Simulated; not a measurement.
CH₂AlF₃⁺, that is AlH2(CF3) with one electron fewer. The state is a doublet with charge 1. Geometry PBE-D4/def2-SVP, that of the neutral singlet; atoms count from 1.

```xyz
7

Al    0.793   -0.185    0.840
H     0.246   -0.486    2.306
H     2.329   -0.226    0.417
C    -0.576    0.187   -0.609
F    -1.700    0.823   -0.171
F    -0.988   -1.023   -1.121
F    -0.105    0.912   -1.662
```

**Question.** Estimate the Mulliken populations from the PBE0/def2-TZVP orbitals of the program.

**Answer.** 
```json
{"atom": "Al1", "charge (e)": "0.56", "spin (α − β)": "0.14"}
{"atom": "H2", "charge (e)": "0.07", "spin (α − β)": "0.09"}
{"atom": "H3", "charge (e)": "0.07", "spin (α − β)": "0.09"}
{"atom": "C4", "charge (e)": "0.38", "spin (α − β)": "0.33"}
{"atom": "F5", "charge (e)": "-0.03", "spin (α − β)": "0.12"}
{"atom": "F6", "charge (e)": "-0.04", "spin (α − β)": "0.12"}
{"atom": "F7", "charge (e)": "-0.03", "spin (α − β)": "0.12"}
```
Mulliken values depend strongly on the basis.

**Question.** Where does the spin sit?

**Answer.** Summed by element: Al 0.14, H 0.18, C 0.33, F 0.36, of 1 unpaired in all. Largest on single atoms: C4 0.33, Al1 0.14, F6 0.12.

**Question.** And the Mayer bond orders between heavy atoms (over 0.3)?

**Answer.** Al1–C4 0.56 (2.03 Å); C4–F5 1.21 (1.36 Å); C4–F6 1.18 (1.38 Å); C4–F7 1.21 (1.36 Å).
